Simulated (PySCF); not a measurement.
C5H7BO. Atoms are numbered in the order given.

```xyz
14

C     -2.9739    -0.8322     0.1314
C     -1.6541    -0.9395    -0.0778
B     -0.6751     0.2509     0.1674
O     -1.1953     1.4299     0.6077
C      0.8369     0.1151    -0.0755
C      2.0361     0.0011    -0.2707
C      3.4612    -0.1431    -0.5015
H     -3.4099     0.1084     0.4857
H     -3.6680    -1.6627    -0.0382
H     -1.2567    -1.8976    -0.4326
H     -0.5164     2.1010     0.7294
H      3.9782    -0.4213     0.4306
H      3.9061     0.7974    -0.8625
H      3.6677    -0.9277    -1.2461
```
Charge 0, spin multiplicity 1.

Geometry optimised at PBE0-D3(BJ)/def2-SVP. The structure was generated by enumeration, and PubChem lists no compound with its InChIKey, so it may never have been made. Other conformers were not sampled.

These are PySCF with PBE0/def2-TZVP values and carry that method's errors.

ESP charges are fitted to the potential on shells at 1.4 to 2.0 van der Waals radii. Atomic charges (e):

| atom | IAO | ESP fit | meta-Löwdin |
|---|---|---|---|
| C1 | -0.25 | -0.41 | -0.19 |
| C2 | -0.29 | ? | -0.22 |
| B3 | 0.35 | 0.81 | 0.28 |
| O4 | -0.53 | ? | -0.49 |
| C5 | -0.21 | ? | -0.19 |
| C6 | 0.00 | 0.46 | 0.00 |
| C7 | -0.44 | -0.69 | -0.35 |
| H8 | 0.16 | 0.20 | 0.13 |
| H9 | 0.15 | 0.19 | 0.12 |
| H10 | 0.15 | 0.15 | 0.12 |
| H11 | 0.38 | ? | 0.36 |
| H12 | 0.18 | ? | 0.15 |
| H13 | 0.18 | ? | 0.15 |
| H14 | 0.18 | ? | 0.15 |

Fill in the missing entries. (The exact figures need the calculation; the answer reports its results.)


- C2, ESP fit: -0.27
- O4, ESP fit: -0.70
- C5, ESP fit: -0.83
- H11, ESP fit: 0.45
- H12, ESP fit: 0.21
- H13, ESP fit: 0.21
- H14, ESP fit: 0.21

Give the Mayer and Wiberg (Löwdin basis) orders of the bonds. (The exact figures need the calculation; the answer reports its results.)


```
bond    Mayer  Wiberg
------  -----  ------
C1–C2    1.90    2.10
C2–B3    1.06    1.19
B3–O4    1.33    1.96
B3–C5    1.14    1.21
C5–C6    2.63    2.66
C6–C7    0.98    1.39
C1–H8    0.94    0.88
C1–H9    0.95    0.89
C2–H10   0.94    0.81
O4–H11   0.87    0.94
C7–H12   0.97    0.87
C7–H13   0.98    0.88
C7–H14   0.97    0.88
```
